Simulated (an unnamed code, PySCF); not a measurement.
Energy difference 2 R1 → P1 + P2, each structure at its B3LYP-D3(BJ)/def2-TZVP stationary point, reached from a drawn start (curvature not checked).
P1: I3Se (SMILES I[Se](I)I), charge 0, multiplicity 2; a shallow, nearly threefold-symmetric pyramid with Se at the apex.
R1: I2Se (SMILES I[Se]I), charge 0, multiplicity 1.
P2, ISe (SMILES [Se]I) (charge 0, multiplicity 2):
```xyz
2

Se    -0.0089    -0.0180    -1.2367
I      0.0089     0.0180     1.2367
```

```json
[
 {"level": "HF/def2-SVP", "reaction energy (kJ/mol)": "101.9", "cost": "-"},
 {"level": "HF/def2-TZVPP", "reaction energy (kJ/mol)": "106.9", "cost": "-"},
 {"level": "HF/def2-QZVPP", "reaction energy (kJ/mol)": "109.4", "cost": "-"},
 {"level": "SVWN5/def2-TZVPP", "reaction energy (kJ/mol)": "106.9", "cost": "×0.9"},
 {"level": "PBE/def2-TZVPP", "reaction energy (kJ/mol)": "92.5", "cost": "×1"},
 {"level": "PBE-D3(BJ)/def2-TZVPP", "reaction energy (kJ/mol)": "91.6", "cost": "×1"},
 {"level": "PBE-D4/def2-TZVPP", "reaction energy (kJ/mol)": "91.6", "cost": "×1"},
 {"level": "BLYP/def2-TZVPP", "reaction energy (kJ/mol)": "81.1", "cost": "×1"},
 {"level": "BLYP-D3(BJ)/def2-TZVPP", "reaction energy (kJ/mol)": "79.8", "cost": "×1"},
 {"level": "revPBE/def2-TZVPP", "reaction energy (kJ/mol)": "89.5", "cost": "×1"},
 {"level": "revPBE-D3(BJ)/def2-TZVPP", "reaction energy (kJ/mol)": "87.9", "cost": "×1"},
 {"level": "r2SCAN/def2-TZVPP", "reaction energy (kJ/mol)": "95.7", "cost": "×2"},
 {"level": "r2SCAN-D3(BJ)/def2-TZVPP", "reaction energy (kJ/mol)": "94.9", "cost": "×2"},
 {"level": "r2SCAN-D4/def2-TZVPP", "reaction energy (kJ/mol)": "95.0", "cost": "×2"},
 {"level": "B97M-V/def2-TZVPP", "reaction energy (kJ/mol)": "108.9", "cost": "×3"},
 {"level": "B3LYP/def2-TZVPP", "reaction energy (kJ/mol)": "104.6", "cost": "×1"},
 {"level": "B3LYP-D3(BJ)/def2-TZVPP", "reaction energy (kJ/mol)": "103.7", "cost": "×1"},
 {"level": "B3LYP-D4/def2-TZVPP", "reaction energy (kJ/mol)": "103.4", "cost": "×1"},
 {"level": "PBE0/def2-TZVPP", "reaction energy (kJ/mol)": "117.6", "cost": "×1"},
 {"level": "PBE0-D4/def2-TZVPP", "reaction energy (kJ/mol)": "116.4", "cost": "×1"},
 {"level": "BHLYP/def2-TZVPP", "reaction energy (kJ/mol)": "125.7", "cost": "×2"},
 {"level": "BHLYP-D3(BJ)/def2-TZVPP", "reaction energy (kJ/mol)": "126.3", "cost": "×2"},
 {"level": "BHLYP-D4/def2-TZVPP", "reaction energy (kJ/mol)": "125.4", "cost": "×2"},
 {"level": "CAM-B3LYP/def2-TZVPP", "reaction energy (kJ/mol)": "128.5", "cost": "×2"},
 {"level": "CAM-B3LYP-D3(BJ)/def2-TZVPP", "reaction energy (kJ/mol)": "126.7", "cost": "×2"},
 {"level": "CAM-B3LYP-D4/def2-TZVPP", "reaction energy (kJ/mol)": "126.9", "cost": "×2"},
 {"level": "wB97X-V/def2-TZVPP", "reaction energy (kJ/mol)": "151.4", "cost": "×4"},
 {"level": "wB97M-V/def2-TZVPP", "reaction energy (kJ/mol)": "147.3", "cost": "×4"},
 {"level": "B2PLYP/def2-TZVPP", "reaction energy (kJ/mol)": "120.6", "cost": "×2"},
 {"level": "B2PLYP-D3(BJ)/def2-TZVPP", "reaction energy (kJ/mol)": "120.4", "cost": "×2"},
 {"level": "B2PLYP-D4/def2-TZVPP", "reaction energy (kJ/mol)": "119.5", "cost": "×2"},
 {"level": "MP2/def2-SVP", "reaction energy (kJ/mol)": "153.1", "cost": "-"},
 {"level": "MP2/def2-TZVPP", "reaction energy (kJ/mol)": "169.3", "cost": "-"},
 {"level": "MP2/def2-QZVPP", "reaction energy (kJ/mol)": "179.3", "cost": "×4"},
 {"level": "SCS-MP2/def2-SVP", "reaction energy (kJ/mol)": "158.6", "cost": "-"},
 {"level": "SCS-MP2/def2-QZVPP", "reaction energy (kJ/mol)": "185.2", "cost": "-"},
 {"level": "CCSD/def2-SVP", "reaction energy (kJ/mol)": "131.1", "cost": "-"},
 {"level": "CCSD/def2-TZVPP", "reaction energy (kJ/mol)": "143.0", "cost": "-"},
 {"level": "CCSD(T)/def2-SVP", "reaction energy (kJ/mol)": "126.4", "cost": "×2"},
 {"level": "CCSD(T)/def2-TZVPP", "reaction energy (kJ/mol)": "137.7", "cost": "×20"}
]
```

P less R. No zero-point or thermal terms; singlets are restricted closed shells; open shells are unrestricted; no spin–orbit coupling.

Correlated levels freeze the cores. In cc and def2 sets filled d and f shells under p-block atoms count as core.

Doubts at one or more of the structures used: a spin-contaminated determinant (HF/def2-SVP, HF/def2-TZVPP, HF/def2-QZVPP, MP2/def2-SVP, MP2/def2-TZVPP, MP2/def2-QZVPP, SCS-MP2/def2-SVP, SCS-MP2/def2-QZVPP, CCSD/def2-SVP, CCSD/def2-TZVPP, CCSD(T)/def2-SVP, CCSD(T)/def2-TZVPP).

Programs: unnamed code (Gaussian basis) for Hartree–Fock, density functionals and correlated methods; PySCF for the D3/D4 terms. No computed number here is a measurement. Elements past Kr take the def2 small-core potentials, without spin–orbit coupling.

Costs are rough ratios of core time to PBE/def2-TZVPP (about 22 s over the structures, on one shared machine); a dash marks a level with no comparable run of its own.

The unnamed code is an electronic-structure program.
